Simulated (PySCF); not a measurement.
²⁹Si chemical shifts

Equivalent nuclei averaged, relativity neglected, isolated molecule, one conformer. Shieldings: GIAO PBE0/pcSseg-1; geometry: GFN2-xTB; PySCF 2.14.

Shieldings were converted by a linear fit to measured shifts: ²⁹Si (scatter 8.9 ppm rms, 25.8 ppm with the 6 outliers that the fit left out vs TMS, solution or neat liquid). A few per cent of atoms miss by over 2 rms, more outside the fitted compound classes.

(1) Give the ²⁹Si shifts of `C=C(F)[Si]1(C(C)=O)[SiH2]O[SiH2]1`, `O=c1occ([SiH3])s1`, `COC(=O)/C=C\[SiH](C)C`, `C[SiH2][SiH2]/C(=C/F)[SiH2]C`, `O=C=CS[SiH2]C=O`.

(2) Match the shifts 8.1, -30.7, -40.9, -49.0, -70.4, -81.2 ppm to `O[SiH]1SCCS1`, `O=C1CS[SiH2]C1=O`, `O[SiH2]OC/C=C\C1CC1`, `C#C/C=C\[Si@@H](C#N)C=O`, `FC1=C(OC(F)(F)F)C[SiH2]C1`, `CC(=O)[C@@H]1COCC[SiH2]1`.

Results:

(1) 
| compound | environment | δ (ppm) |
| --- | --- | --- |
| [CH2:1]=[C:2]([F:3])[Si:4]1([C:5]([CH3:6])=[O:7])[SiH2:8][O:9][SiH2:10]1 | Si8/10: silicon bonded to O, Si, 2 H, in a 4-membered ring (×2) | -3.6 |
| [CH2:1]=[C:2]([F:3])[Si:4]1([C:5]([CH3:6])=[O:7])[SiH2:8][O:9][SiH2:10]1 | Si4: silicon bonded to 2 C, 2 Si, in a 4-membered ring | -17.3 |
| O=c1occ([SiH3])s1 | silicon bonded to C, 3 H | -73.8 |
| COC(=O)/C=C\[SiH](C)C | silicon bonded to 3 C, H | -33.7 |
| [CH3:1][SiH2:2][SiH2:3]/[C:4](=[CH:5]/[F:6])[SiH2:7][CH3:8] | Si7: silicon bonded to 2 C, 2 H | -54.4 |
| [CH3:1][SiH2:2][SiH2:3]/[C:4](=[CH:5]/[F:6])[SiH2:7][CH3:8] | Si3: silicon bonded to C, Si, 2 H | -70.7 |
| [CH3:1][SiH2:2][SiH2:3]/[C:4](=[CH:5]/[F:6])[SiH2:7][CH3:8] | Si2: silicon bonded to C, Si, 2 H | -75.5 |
| O=C=CS[SiH2]C=O | silicon bonded to C, S, 2 H | -47.1 |

(2) 8.1: O[SiH]1SCCS1 (silicon bonded to O, 2 S, H, in a 5-membered ring); -30.7: O[SiH2]OC/C=C\C1CC1 (silicon bonded to 2 O, 2 H); -40.9: CC(=O)[C@@H]1COCC[SiH2]1 (silicon bonded to 2 C, 2 H, in a 6-membered ring); -49.0: FC1=C(OC(F)(F)F)C[SiH2]C1 (silicon bonded to 2 C, 2 H, in a 5-membered ring); -70.4: C#C/C=C\[Si@@H](C#N)C=O (silicon bonded to 3 C, H); -81.2: O=C1CS[SiH2]C1=O (silicon bonded to C, S, 2 H, in a 5-membered ring).

Run times: 11 timed runs behind this (PBE0/pcSseg-1 NMR shielding; inputs of 11 to 21 atoms) took 19 s to 2.4 min of wall time each (median 71 s), on one thread of various AMD EPYC, Arm Neoverse and Intel Xeon processors (where recorded). Some hosts were shared with other jobs, which can slow a run.
